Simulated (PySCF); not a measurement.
## NQR parameters of `InChI=1S/CH5OSi.H2P.Sn.2H/c1-3-2;;;;/h3H2,1H3;1H2;;;/q2*-1;+2;;`

Atoms are numbered as in `[CH3:1][SiH2:2][O:3][SnH2:4][PH2:5]`. Each H is labelled by its parent atom.

Calculated values (PySCF 2.14 with density-fitted X2C routines): field gradients with picture change, PBE0/pcJ-1 (dyall-v2z on Sn, pcJ-1 with s functions decontracted on P, pcJ-1 with s functions decontracted on Si), two-component X2C with spin–orbit coupling (screened-nuclear two-electron part), gas phase, Gaussian nuclear model, PBE0-D3(BJ)/def2-SVP geometry.

Quadrupole moments (barn): 17O -0.02558.

Q: Give Vzz, the asymmetry η and eQq/h.

A: 
```
nucleus  atoms  Vzz (au)     η  eQq/h (MHz)
    17O     O3     1.132  0.44        -6.81
```

Q: What do the heavy atoms' gradients become without picture change, and without relativity?

A: 
| atoms | with picture change | without | non-relativistic |
| --- | --- | --- | --- |
| Sn4 | 2.616 | 2.865 | 2.320 |

Vzz in au. Without picture change the untransformed operator acts on decoupled orbitals, whose amplitude near the nucleus is too large.

Time and hardware: of two timed runs behind this (inputs of 14 atoms), the shorter needed 91 s of wall time and the longer 4.7 min, on one thread of Intel Xeon at 2.6 GHz. The hosts were shared with other jobs, which can slow a run.
